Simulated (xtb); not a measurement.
C3H10OSi, charge -1, doublet, at a GFN2-xTB geometry (a state made from the parent by changing its charge; the spin is typed, not shown lowest). Base run: GFN2-xTB run with xtb.

Here is a job for xtb.
```
$ xtb mol.xyz --gfn 2 --chrg -1 --uhf 1 --json

# file mol.xyz
15

C      0.25810500     1.61005659    -1.27897079
Si    -0.12363230    -0.09155022    -0.29900619
C     -0.73203227    -1.88819897     0.47322274
C      1.69252362    -0.29976757     0.36371436
O     -1.09534832     0.79712445     0.79603221
H      0.96028164     1.45565335    -2.09936028
H      0.69243198     2.35867756    -0.61303408
H     -0.64626722     2.04413102    -1.70290150
H     -0.51617590    -1.96135055     1.54630561
H     -0.23942836    -2.73445673    -0.00574898
H     -1.80812858    -2.03778082     0.35411092
H      2.42167298     0.09159140    -0.34512197
H      1.84613086     0.23840435     1.30320670
H      1.95014350    -1.34242788     0.54781154
H     -1.47860015     0.25972567     1.48476329
```

Each row names what was changed in the base input (with any setting that the change needs).

| change | ΔE vs base (eV) | SCF cycles |
|---|---|---|
| base | 0.00 | 14 |
| charge = -1; multiplicity = 6 | 18.17 | 30 |
| charge = -1; multiplicity = 4 | 6.94 | 16 |
| charge = -2; multiplicity = 1 | 2.03 | 13 |
| charge = 1; multiplicity = 2 | 16.53 | 15 |
| charge = 0; multiplicity = 3 | 7.29 | 16 |
| charge = 0; multiplicity = 1 | 3.72 | 14 |

All states are at the same geometry, so the differences are vertical. In GFN-xTB differences between charges lack an empirical shift and aren't ionisation energies, and spin states lack spin polarisation.
